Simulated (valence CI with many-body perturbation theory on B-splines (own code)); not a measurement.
**Forbidden lines of Md96+**

Calculated by valence CI with perturbative core correlation (CI+MBPT): three valence electrons over a frozen Dirac-Fock core [He], radial functions for each j: 11 s, 11 p, 10 d, 8 f, 5 g, 2 h, with the one-electron correlation potential Σ1 (screened to all orders), the two-electron term Σ2, the three-electron term Σ3, Breit, model QED; selected single and double excitations, second order for the rest, scaled by the run's own slope (own B-spline code, finite nucleus).

The last digits are not significant, and no measured levels were compared; by estimate large intervals hold to a few tenths of a per cent, small ones and those within an open d or f shell to about a per cent.

Lines 51 to 100 of 107 in falling wavelength, among levels below 36130 eV, chosen from the decays that carry over 1 % of a level's rate. Wavelengths and rates use the calculated energies. Electric multipoles are in the length gauge with retardation, E1 and E2 with the static RPA response of the core. Weak lines are less certain than strong ones. Lines between different terms over intervals too small for the method are left out, as are lines whose strength nearly cancels. The highest levels of a list are the least certain.

Levels are named by their leading jj configuration (3d3/2^4 stands for four electrons in 3d with j = 3/2), which in mixed levels can hold well under half, so a name can repeat and another be missing. Letters in brackets count levels of one name in rising energy.

```tsv
λ vac (nm)	Upper	Lower	Type	A (s⁻¹)	Branch %
0.04859	(2p1/2 2p3/2 3d3/2) J=5/2 [a]	(2s 2p1/2 2p3/2) J=1/2	E2	2.65e+13	2.5
0.04857	(2s^2 4f7/2) J=7/2	(2s^2 2p3/2) J=3/2	E2	4.20e+13	3.4
0.04857	(2s 2p1/2 3d3/2) J=3/2 [a]	(2s^2 2p1/2) J=1/2	E2	2.29e+13	1.1
0.04855	(2p1/2 2p3/2 3d3/2) J=7/2	(2s 2p1/2 2p3/2) J=3/2 [b]	E2	5.24e+13	7.1
0.04850	(2s 2p1/2 3d3/2) J=5/2	(2s^2 2p1/2) J=1/2	E2	7.04e+13	6.5
0.04847	(2p1/2^2 3d3/2) J=3/2	(2s 2p1/2^2) J=1/2	E2	9.44e+13	8.2
0.04847	(2s 2p3/2 3d3/2) J=7/2	(2s^2 2p3/2) J=3/2	E2	7.47e+13	1.3
0.04841	(2s 2p3/2 3d5/2) J=9/2	(2s 2p1/2 2p3/2) J=5/2	M2	7.15e+11	17.8
0.04841	(2s 2p3/2 3d5/2) J=9/2	(2s 2p1/2 2p3/2) J=5/2	E3	1.00e+11	2.5
0.04835	(2p1/2 2p3/2 3d3/2) J=5/2 [a]	(2s 2p1/2 2p3/2) J=5/2	E2	2.72e+13	2.6
0.04833	(2s 2p3/2 3d5/2) J=9/2	(2s 2p1/2 2p3/2) J=3/2 [a]	E3	2.12e+11	5.3
0.04831	(2p1/2 2p3/2 3d3/2) J=7/2	(2s 2p1/2 2p3/2) J=5/2	E2	3.50e+13	4.8
0.04827	(2p1/2 2p3/2 3d3/2) J=5/2 [a]	(2s 2p1/2 2p3/2) J=3/2 [a]	E2	3.53e+13	3.4
0.04826	(2p1/2 2p3/2 3d3/2) J=3/2 [a]	(2s 2p1/2 2p3/2) J=3/2 [a]	E2	6.71e+13	2.7
0.04826	(2p1/2^2 4d3/2) J=3/2	(2s 2p1/2 2p3/2) J=5/2	E2	3.18e+13	1.3
0.04824	(2p1/2 2p3/2 3d3/2) J=1/2 [a]	(2s 2p1/2 2p3/2) J=3/2 [a]	E2	8.52e+13	4.7
0.04824	(2p1/2 2p3/2 3d3/2) J=7/2	(2s 2p1/2 2p3/2) J=3/2 [a]	E2	7.59e+12	1.0
0.04824	(2p1/2 2p3/2 3d3/2) J=1/2 [b]	(2s 2p1/2 2p3/2) J=5/2	E2	9.13e+13	1.1
0.04771	(2p1/2^2 3p3/2) J=3/2	(2s^2 2p1/2) J=1/2	E2	2.57e+13	1.4
0.04764	(2s 2p1/2 3d5/2) J=5/2 [b]	(2s^2 2p1/2) J=1/2	E2	9.84e+13	1.7
0.04764	(2s 2p3/2 3d5/2) J=5/2 [a]	(2s^2 2p3/2) J=3/2	E2	5.01e+13	1.0
0.04763	(2p1/2 2p3/2 3d5/2) J=1/2	(2s 2p1/2 2p3/2) J=3/2 [b]	E2	8.20e+13	1.2
0.04763	(2p1/2^2 3d5/2) J=5/2	(2s 2p1/2^2) J=1/2	E2	9.48e+13	1.7
0.04761	(2s 2p1/2 3d5/2) J=3/2	(2s^2 2p1/2) J=1/2	E2	9.59e+13	1.9
0.04760	(2s 2p3/2 3d5/2) J=3/2 [a]	(2s^2 2p3/2) J=3/2	E2	1.14e+14	2.3
0.04754	(2s 2p3/2 3d5/2) J=1/2	(2s^2 2p3/2) J=3/2	E2	1.08e+14	1.8
0.04754	(2p1/2 2p3/2 3d5/2) J=7/2 [a]	(2s 2p1/2 2p3/2) J=5/2	E2	5.88e+12	1.3
0.04752	(2p1/2 2p3/2 3d5/2) J=9/2	(2s 2p1/2 2p3/2) J=5/2	E2	9.47e+13	24.6
0.04747	(2p1/2 2p3/2 3d5/2) J=7/2 [a]	(2s 2p1/2 2p3/2) J=3/2 [a]	E2	8.60e+13	18.5
0.04741	(2s 2p3/2 3d5/2) J=7/2 [b]	(2s^2 2p3/2) J=3/2	E2	6.73e+13	3.2
0.04395	(2p1/2^2 5f5/2) J=5/2	(2p1/2^2 2p3/2) J=3/2	E2	7.35e+12	1.1
0.04394	(2s 2p1/2 5f7/2) J=7/2 [a]	(2s 2p1/2 2p3/2) J=3/2 [b]	E2	8.93e+12	1.3
0.04388	(2s^2 5p3/2) J=3/2	(2s^2 2p3/2) J=3/2	E2	1.93e+12	1.1
0.04388	(2s 2p1/2 5f7/2) J=5/2	(2s 2p1/2 2p3/2) J=1/2	E2	2.11e+13	3.1
0.04388	(2p1/2^2 5f7/2) J=7/2	(2p1/2^2 2p3/2) J=3/2	E2	3.10e+13	4.7
0.04387	(2s 2p1/2 5f7/2) J=7/2 [b]	(2s 2p1/2 2p3/2) J=3/2 [b]	E2	1.78e+13	2.7
0.04387	(2s 2p1/2 5f7/2) J=5/2	(2s 2p1/2 2p3/2) J=3/2 [b]	E2	6.87e+12	1.0
0.04370	(2s^2 5f5/2) J=5/2	(2s^2 2p3/2) J=3/2	E2	7.26e+12	1.0
0.04368	(2s 2p1/2 5f7/2) J=9/2	(2s 2p1/2 2p3/2) J=5/2	E2	3.06e+13	4.6
0.04368	(2s 2p1/2 5f7/2) J=7/2 [a]	(2s 2p1/2 2p3/2) J=3/2 [a]	E2	2.19e+13	3.3
0.04368	(2s 2p1/2 5f7/2) J=7/2 [b]	(2s 2p1/2 2p3/2) J=5/2	E2	6.90e+12	1.0
0.04363	(2s^2 5f7/2) J=7/2	(2s^2 2p3/2) J=3/2	E2	3.08e+13	4.6
0.03922	(2s 2p1/2 4p3/2) J=5/2	(2s 2p1/2^2) J=1/2	E2	4.85e+12	2.1
0.03906	(2s^2 4p3/2) J=3/2	(2s^2 2p1/2) J=1/2	E2	6.09e+12	2.9
0.03899	(2s 2p1/2 4f5/2) J=5/2 [a]	(2s 2p1/2^2) J=1/2	E2	1.91e+13	1.5
0.03894	(2s 2p1/2 4f5/2) J=5/2 [b]	(2s 2p1/2^2) J=1/2	E2	2.44e+13	1.8
0.03893	(2s 2p1/2 4f5/2) J=3/2	(2s 2p1/2^2) J=1/2	E2	4.33e+13	3.2
0.03877	(2s^2 4f5/2) J=5/2	(2s^2 2p1/2) J=1/2	E2	3.47e+13	2.7
0.03861	(2s 2p1/2 4d3/2) J=5/2	(2s^2 2p1/2) J=1/2	E2	1.57e+13	1.3
0.03837	(2s 2p1/2 4d5/2) J=3/2	(2s^2 2p1/2) J=1/2	E2	3.07e+13	1.1
```

Run time: the run behind this took 71 s of wall time on one thread of Arm Neoverse V2. The host was shared with other jobs.
